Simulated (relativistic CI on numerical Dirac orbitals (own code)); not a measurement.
**One change at a time: Ts⁶²⁺**

Base calculation: Dirac-Coulomb-Breit CI, KLI orbitals optimised for each configuration, model QED, unscaled Slater integrals.

Configuration list (outside the closed core [Ar] 3d10): 4s2 4p6 4d10 4f9, 4s2 4p6 4d9 4f10, 4s2 4p5 4d10 4f10, 4s2 4p6 4d10 4f7 5s2, 4s 4p6 4d10 4f10, 4p6 4d10 4f11, 4p6 4d10 4f10 5s, 4p6 4d10 4f9 5s2. Levels of other configurations are missing.

Variants: (1) only the first configuration. Shifts of the energy above 4s2 4p6 4d10 4f9 4I°_15/2, in cm⁻¹, for the lowest level and the first level of each name with at least 55 % of one term (blank where a level changes its place among those of its configuration and J or its character, or is not in the variant):

```json
{"Level": "4s2 4p6 4d10 4f9 4I°_15/2", "Base": "0", "Δ(1)": "0"}
{"Level": "4s2 4p6 4d10 4f9 2P°_1/2", "Base": "710590", "Δ(1)": "+5022"}
{"Level": "4s2 4p6 4d10 4f9 4M°_19/2", "Base": "838542", "Δ(1)": "-297"}
{"Level": "4s2 4p6 4d10 4f9 4P°_1/2", "Base": "868477", "Δ(1)": "+749"}
```

At this charge energies of transitions that change n are usually good to better than 1 %, and those within a shell (Δn = 0) to a few per cent.

Ionisation energy from the two ground configurations alone: base 4086.25 eV.

LS names give the leading component of a level, which can be under half, so a name can repeat, a term be missing and a line seem to break the LS rules.

Cost: of two timed runs behind this, the shorter took 0.15 s of wall time and the longer 1.3 s, on one thread (processor not recorded).
